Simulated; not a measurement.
Saddle point of C3H11AlS, closed shell (C₃H₉Al ([CH3][Al]([CH3])[CH3]) + H₂S → C₂H₇AlS ([CH3][Al]([CH3])[SH]) + CH₄; bonds formed: C2–H5; dative contacts that become bonds: Al1–S6; bonds broken: Al1–C2, H5–S6), PBE0-D4/def2-TZVP structure:

```
16
angstrom
Al -0.0731 -0.2092 -0.2114
C 0.7451 1.4167 0.8168
C 0.9115 -0.5205 -1.8696
C -2.0146 -0.2794 0.0038
H 0.9843 -0.0671 1.3174
S 0.9792 -1.6201 1.4930
H 0.2556 2.0926 0.0969
H 0.3830 1.7260 1.8005
H 1.8145 1.6278 0.7449
H 0.6306 -1.4724 -2.3308
H 0.7097 0.2662 -2.6046
H 1.9935 -0.5418 -1.7082
H -2.5116 0.4231 -0.6743
H -2.3316 -0.0254 1.0198
H -2.4070 -1.2753 -0.2243
H -0.0690 -1.5411 2.3300
```

Energies are electronic, without zero-point energy. Barriers and step energies count from the start structure reached by relaxing down the imaginary mode; all methods use the PBE0-D4 structures, on which another method's saddle can fall below an end. Program: an electronic-structure code. Basis: def2-TZVPP, with def2-QZVPP for the basis limit. Cores are frozen in the correlated methods. B3LYP uses VWN-RPA correlation. Extrapolation: Hartree–Fock as exp(−7.88 √X), correlation as X^−2.97.

```
      method  barrier (eV)  step energy (eV)
       SPW92         0.205            -0.883
      PBE-D4         0.385            -0.980
     BLYP-D4         0.541            -1.012
   r2SCAN-D4         0.444            -1.022
      B97M-V         0.587            -1.080
     PBE0-D4         0.516            -0.995
    B3LYP-D4             ?            -1.026
  r2SCAN0-D4             ?            -1.027
    BHLYP-D4         0.808            -1.050
CAM-B3LYP-D4         0.709            -1.011
     wB97X-V         0.721            -1.001
     wB97M-V         0.702            -0.997
      B2PLYP         0.678            -1.053
    PBE-QIDH         0.626            -1.014
  RPA on PBE         0.753            -0.955
          HF             ?            -1.184
         MP2         0.642            -1.022
        CCSD         0.822            -1.014
     CCSD(T)         0.730            -0.999
```

Question: Fill in the withheld barriers. (To be estimated.)

Answer: Computed: r2SCAN0-D4 0.553; B3LYP-D4 0.636; HF 1.191 eV. Each is the energy of the saddle less that of the start structure, by the same method.

For comparison, the barrier by CCSD(T) at an estimated basis limit (MP2 extrapolated from triple and quadruple zeta, plus CCSD(T) − MP2 in triple zeta) is 0.693 eV.

No T1 diagnostic of these runs exceeds 0.010.

Exchanges of this kind with a chalcogen hydride build sulfide and selenide films.

Labels in which every atom is bracketed show which atoms are joined, not bond orders.

For scale, one of the runs: CCSD(T)/def2-TZVPP, 331 basis functions, launched by `dft run in.yaml --threads 8 --pin off --events-out ev --progress --plain --max-ram 19148MiB`. Time: 5 min of wall clock on 8 CPU threads of an Arm Neoverse V1; the host was shared. Peak host memory: 14 GiB.
